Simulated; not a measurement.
ZnC₂N₂⁻, that is Zn(CN)2 with one electron more. Total charge -1; doublet. Geometry PBE0-D4/def2-SVP, that of the neutral singlet; atoms count from 1.

```xyz
5

Zn   -0.002   -0.001    0.003
C    -1.477   -0.609   -1.010
N    -2.383   -0.977   -1.635
C     1.476    0.607    1.012
N     2.386    0.981    1.629
```

The highest occupied level of the charge -1 doublet lies above zero (up to 0.81 eV). By energy differences its removal costs 0.80 eV (vertical, to the charge 0 singlet, at PBE0-D4/def2-TZVPD); a positive level beside a positive removal energy at the same level points to self-interaction error.

**Question.** Estimate the Mulliken populations from the PBE0/def2-TZVPD orbitals of the program.

**Answer.** 
```csv
atom,charge (e),spin (α − β),d electrons
Zn1,-0.52,0.71,9.98
C2,0.20,0.01,–
N3,-0.44,0.13,–
C4,0.20,0.01,–
N5,-0.44,0.13,–
```
Mulliken values and Mayer orders depend strongly on the basis. With diffuse functions, as here, like atoms can get unlike values, and bond orders can come out too low or too high.

**Question.** Where does the spin sit?

**Answer.** Summed by element: Zn 0.71, C 0.02, N 0.27, of 1 unpaired in all. Largest on single atoms: Zn1 0.71, N3 0.13, N5 0.13.

**Question.** And the Mayer bond orders between bonded heavy atoms (over 0.3)?

**Answer.** Zn1–C2 0.91 (1.89 Å); Zn1–C4 0.91 (1.89 Å); C2–N3 2.24 (1.16 Å); C4–N5 2.24 (1.16 Å).
